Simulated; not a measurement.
Nudged elastic band run: CH8BNOSi2

The input (input.yaml):

```yaml
crystal:
  periodic: [false, false, false]
  atoms:
    - { symbol: O, position_ang: [-1.344493, -1.414083, 2.160624] }
    - { symbol: Si, position_ang: [-0.213815, -1.202038, 0.914227] }
    - { symbol: B, position_ang: [0.997255, 0.39251, 1.212117] }
    - { symbol: "N", position_ang: [1.103897, 1.216349, 0.082892] }
    - { symbol: C, position_ang: [0.472128, 1.034868, -1.234291] }
    - { symbol: Si, position_ang: [-0.970987, -0.260885, -1.118076] }
    - { symbol: H, position_ang: [-1.962936, -2.150689, 2.011816] }
    - { symbol: H, position_ang: [0.531549, -2.495633, 0.649156] }
    - { symbol: H, position_ang: [1.627012, 0.699349, 2.207167] }
    - { symbol: H, position_ang: [1.717572, 2.03767, 0.12846] }
    - { symbol: H, position_ang: [0.097189, 2.008989, -1.615792] }
    - { symbol: H, position_ang: [1.217878, 0.677355, -1.980418] }
    - { symbol: H, position_ang: [-2.27726, 0.484314, -0.991149] }
    - { symbol: H, position_ang: [-1.007891, -1.057378, -2.397834] }
basis:
  gaussian: { orbitals: def2-SVP }
hamiltonian:
  xc: pbe
neb:
  order_check: false
  images: 7
  f_tol: 0.03
  max_iterations: 55
  final_atoms:
    - { symbol: O, position_ang: [-1.29223206, -1.88469922, 1.95801788] }
    - { symbol: Si, position_ang: [-0.16652286, -1.34175847, 0.81044047] }
    - { symbol: B, position_ang: [0.94259994, 0.31330971, 1.21876606] }
    - { symbol: "N", position_ang: [1.02949111, 1.19485657, 0.13134054] }
    - { symbol: C, position_ang: [0.45412375, 1.02323499, -1.2139427] }
    - { symbol: Si, position_ang: [-0.95205997, -0.31555959, -1.17075793] }
    - { symbol: H, position_ang: [-1.83784002, -1.17459771, 2.33835488] }
    - { symbol: H, position_ang: [0.65286255, -2.56488119, 0.49600342] }
    - { symbol: H, position_ang: [1.51540583, 0.62047034, 2.24894466] }
    - { symbol: H, position_ang: [1.59028198, 2.04900043, 0.22810313] }
    - { symbol: H, position_ang: [0.06942467, 1.99495272, -1.59093648] }
    - { symbol: H, position_ang: [1.23685025, 0.69861098, -1.93695638] }
    - { symbol: H, position_ang: [-2.27437878, 0.39420608, -0.99464478] }
    - { symbol: H, position_ang: [-0.98090837, -1.03644764, -2.49383378] }
  initial_path:
    images:
      - { positions_ang: [[-1.344493, -1.414083, 2.160624], [-0.213815, -1.202038, 0.914227], [0.997255, 0.39251, 1.212117], [1.103897, 1.216349, 0.082892], [0.472128, 1.034868, -1.234291], [-0.970987, -0.260885, -1.118076], [-1.962936, -2.150689, 2.011816], [0.531549, -2.495633, 0.649156], [1.627012, 0.699349, 2.207167], [1.717572, 2.03767, 0.12846], [0.097189, 2.008989, -1.615792], [1.217878, 0.677355, -1.980418], [-2.27726, 0.484314, -0.991149], [-1.007891, -1.057378, -2.397834]] }
      - { positions_ang: [[-1.31213427, -1.43387657, 2.12393405], [-0.18022953, -1.22217919, 0.88032728], [0.99769254, 0.36000324, 1.17894829], [1.04861535, 1.28556241, 0.10782559], [0.44729889, 1.03564813, -1.2169358], [-0.95395742, -0.27220152, -1.08975224], [-1.99005776, -1.92709895, 1.91242801], [0.57853579, -2.49540701, 0.61651864], [1.61335486, 0.62587766, 2.20035356], [1.72170169, 2.01838704, 0.12199335], [0.05180047, 1.98234256, -1.6293004], [1.22722216, 0.67526052, -1.91413871], [-2.27737178, 0.43001092, -0.92453747], [-0.985373, -1.09163123, -2.33876513]] }
      - { positions_ang: [[-1.27977554, -1.45367013, 2.0872441], [-0.14664405, -1.24232038, 0.84642755], [0.99813008, 0.32749648, 1.14577958], [0.9933337, 1.35477581, 0.13275918], [0.42246977, 1.03642825, -1.1995806], [-0.93692784, -0.28351803, -1.06142847], [-2.01717951, -1.7035089, 1.81304002], [0.62552258, -2.49518102, 0.58388127], [1.59969772, 0.55240632, 2.19354013], [1.72583138, 1.99910407, 0.11552669], [0.00641194, 1.95569613, -1.6428088], [1.23656632, 0.67316604, -1.84785943], [-2.27748356, 0.37570783, -0.85792594], [-0.962855, -1.12588447, -2.27969627]] }
      - { positions_ang: [[-1.24741682, -1.4734637, 2.05055415], [-0.11305858, -1.26246157, 0.81252783], [0.99856763, 0.29498972, 1.11261087], [0.93805206, 1.42398922, 0.15769277], [0.39764066, 1.03720838, -1.18222541], [-0.91989826, -0.29483455, -1.03310471], [-2.04430127, -1.47991885, 1.71365202], [0.67250938, -2.49495503, 0.55124391], [1.58604058, 0.47893498, 2.18672669], [1.72996107, 1.97982111, 0.10906004], [-0.03897659, 1.92904969, -1.65631721], [1.24591048, 0.67107156, -1.78158014], [-2.27759534, 0.32140475, -0.79131441], [-0.940337, -1.1601377, -2.2206274]] }
      - { positions_ang: [[-1.21505809, -1.49325726, 2.01386421], [-0.07947311, -1.28260276, 0.7786281], [0.99900517, 0.26248296, 1.07944216], [0.88277041, 1.49320263, 0.18262636], [0.37281154, 1.03798851, -1.16487021], [-0.90286867, -0.30615107, -1.00478095], [-2.07142302, -1.25632879, 1.61426403], [0.71949617, -2.49472904, 0.51860654], [1.57238345, 0.40546364, 2.17991325], [1.73409076, 1.96053814, 0.10259338], [-0.08436513, 1.90240325, -1.66982561], [1.25525464, 0.66897708, -1.71530085], [-2.27770712, 0.26710166, -0.72470288], [-0.91781899, -1.19439094, -2.16155853]] }
      - { positions_ang: [[-1.23435158, -1.59111775, 1.99990262], [-0.10123554, -1.29739169, 0.78658119], [0.98490386, 0.27518964, 1.11427314], [0.91945058, 1.41861611, 0.1698049], [0.39313959, 1.03430013, -1.17713833], [-0.9151665, -0.3085032, -1.04627519], [-2.01302727, -1.23589602, 1.79528675], [0.70283776, -2.51226708, 0.51295576], [1.55813904, 0.45921532, 2.1971711], [1.69813856, 1.98265371, 0.13397082], [-0.04591768, 1.92554062, -1.65010333], [1.25065354, 0.67638555, -1.77071474], [-2.27687504, 0.29887777, -0.79218836], [-0.93359134, -1.15490512, -2.24462735]] }
      - { positions_ang: [[-1.25364508, -1.68897824, 1.98594104], [-0.12299798, -1.31218062, 0.79453429], [0.97080256, 0.28789633, 1.14910411], [0.95613076, 1.3440296, 0.15698345], [0.41346765, 1.03061175, -1.18940645], [-0.92746432, -0.31085533, -1.08776944], [-1.95463152, -1.21546325, 1.97630946], [0.68617936, -2.52980511, 0.50730498], [1.54389464, 0.51296699, 2.21442896], [1.66218637, 2.00476929, 0.16534825], [-0.00747023, 1.94867799, -1.63038104], [1.24605245, 0.68379403, -1.82612862], [-2.27604295, 0.33065387, -0.85967383], [-0.94936368, -1.11541929, -2.32769616]] }
      - { positions_ang: [[-1.27293857, -1.78683873, 1.97197946], [-0.14476042, -1.32696955, 0.80248738], [0.95670125, 0.30060302, 1.18393509], [0.99281093, 1.26944308, 0.144162], [0.4337957, 1.02692337, -1.20167457], [-0.93976215, -0.31320746, -1.12926368], [-1.89623577, -1.19503048, 2.15733217], [0.66952095, -2.54734315, 0.5016542], [1.52965023, 0.56671867, 2.23168681], [1.62623417, 2.02688486, 0.19672569], [0.03097722, 1.97181535, -1.61065876], [1.24145135, 0.6912025, -1.8815425], [-2.27521087, 0.36242998, -0.9271593], [-0.96513603, -1.07593347, -2.41076497]] }
      - { positions_ang: [[-1.29223206, -1.88469922, 1.95801788], [-0.16652286, -1.34175847, 0.81044047], [0.94259994, 0.31330971, 1.21876606], [1.02949111, 1.19485657, 0.13134054], [0.45412375, 1.02323499, -1.2139427], [-0.95205997, -0.31555959, -1.17075793], [-1.83784002, -1.17459771, 2.33835488], [0.65286255, -2.56488119, 0.49600342], [1.51540583, 0.62047034, 2.24894466], [1.59028198, 2.04900043, 0.22810313], [0.06942467, 1.99495272, -1.59093648], [1.23685025, 0.69861098, -1.93695638], [-2.27437878, 0.39420608, -0.99464478], [-0.98090837, -1.03644764, -2.49383378]] }
```

Run as:

```bash
$ dft run input.yaml --threads 2 --pin off --max-ram 3072MiB --backend cpu --events-out ev --progress --plain --runs-dir out
```

Output, in part (warnings, iteration lines, the closing report on the highest movable image, with atoms numbered from 0):

```
NEB end point (image 0): max|allowed force component| = 1.345e-2 eV/Å (the criterion of neb.relax_end_points is 1.000e-2)
NEB end point (image 8): max|allowed force component| = 7.029e-3 eV/Å (the criterion of neb.relax_end_points is 1.000e-2)
NEB iter   1: max|band force component| = 1.134e1 eV/Å  barrier→ = 1.4677 eV  barrier← = 1.4627 eV  Δτ_max = 0.1960 Å  (274 SCF iters)
NEB iter   2: max|band force component| = 2.051e0 eV/Å  barrier→ = 0.3644 eV  barrier← = 0.3594 eV  Δτ_max = 0.1813 Å  (243 SCF iters)
NEB iter   3: max|band force component| = 9.799e-1 eV/Å  barrier→ = 0.0847 eV  barrier← = 0.0797 eV  Δτ_max = 0.1139 Å  (215 SCF iters)
NEB iter   4: max|band force component| = 2.634e-1 eV/Å  barrier→ = 0.0510 eV  barrier← = 0.0460 eV  CI = image 4  Δτ_max = 0.0358 Å  (214 SCF iters)
NEB iter   5: max|band force component| = 1.817e-1 eV/Å  barrier→ = 0.0440 eV  barrier← = 0.0390 eV  CI = image 4  Δτ_max = 0.0457 Å  (218 SCF iters)
NEB iter   6: max|band force component| = 1.223e-1 eV/Å  barrier→ = 0.0411 eV  barrier← = 0.0361 eV  CI = image 4  Δτ_max = 0.0356 Å  (220 SCF iters)
NEB iter   7: max|band force component| = 7.570e-2 eV/Å  barrier→ = 0.0406 eV  barrier← = 0.0355 eV  CI = image 4  Δτ_max = 0.0143 Å  (220 SCF iters)
NEB iter   8: max|band force component| = 4.907e-2 eV/Å  barrier→ = 0.0401 eV  barrier← = 0.0351 eV  CI = image 4  Δτ_max = 0.0103 Å  (216 SCF iters)
NEB iter   9: max|band force component| = 2.058e-2 eV/Å  barrier→ = 0.0399 eV  barrier← = 0.0349 eV  CI = image 4  Δτ_max = 0.0000 Å  (416 SCF iters)
Total energy: -21113.61118806 eV, -775.9108998417 hartree
Atom 0 at    -1.271270    -1.638270     2.111633 Å, force    -0.002160    -0.001308    -0.002354 eV/Å
Atom 1 at    -0.124022    -1.284489     0.908901 Å, force    -0.000127    -0.002138    -0.003626 eV/Å
Atom 2 at     1.040888     0.349257     1.211880 Å, force     0.009068    -0.003408     0.002981 eV/Å
Atom 3 at     1.089393     1.206528     0.102549 Å, force    -0.000571     0.005186    -0.009927 eV/Å
Atom 4 at     0.435289     1.032554    -1.204153 Å, force    -0.019751    -0.003560    -0.015786 eV/Å
Atom 5 at    -0.940336    -0.332126    -1.090830 Å, force     0.003226     0.003440     0.001922 eV/Å
Atom 6 at    -2.190989    -1.501348     1.829876 Å, force    -0.002266    -0.001563     0.002920 eV/Å
Atom 7 at     0.671636    -2.539095     0.635483 Å, force     0.003605    -0.000387     0.002806 eV/Å
Atom 8 at     1.682620     0.658355     2.198951 Å, force    -0.001244     0.006251    -0.002058 eV/Å
Atom 9 at     1.672167     2.049860     0.151843 Å, force     0.003774    -0.000263     0.011832 eV/Å
Atom 10 at     0.003337     1.996781    -1.550017 Å, force     0.006614    -0.001609     0.006510 eV/Å
Atom 11 at     1.176788     0.731699    -1.979344 Å, force     0.000785    -0.002890     0.007977 eV/Å
Atom 12 at    -2.280129     0.344750    -0.913680 Å, force     0.001465     0.003106    -0.002861 eV/Å
Atom 13 at    -0.978272    -1.103758    -2.384195 Å, force    -0.002419    -0.000858    -0.000337 eV/Å
Dipole moment:    -0.022403     0.431768    -0.400080 e Å
```

It converged. A vibrational analysis at the climbing image gives one clearly imaginary mode, 227i cm⁻¹: a first-order saddle point.

Final band (atoms are numbered from 1 in the order of the input):

| image | path coordinate (Å) | energy (eV) | dihedral H7–O1–Si2–Si6 (°) |
| --- | --- | --- | --- |
| 0 | 0.00 | 0.000 | 74 |
| 1 | 0.24 | 0.002 | 67 |
| 2 | 0.47 | 0.012 | 51 |
| 3 | 0.71 | 0.030 | 30 |
| 4 | 0.95 | 0.040 | 6 |
| 5 | 1.18 | 0.031 | -17 |
| 6 | 1.40 | 0.016 | -36 |
| 7 | 1.63 | 0.008 | -51 |
| 8 | 1.86 | 0.005 | -62 |

Run time: 5.9 min on 2 threads of Arm Neoverse N1 (shared host), peak memory 0.19 GiB.
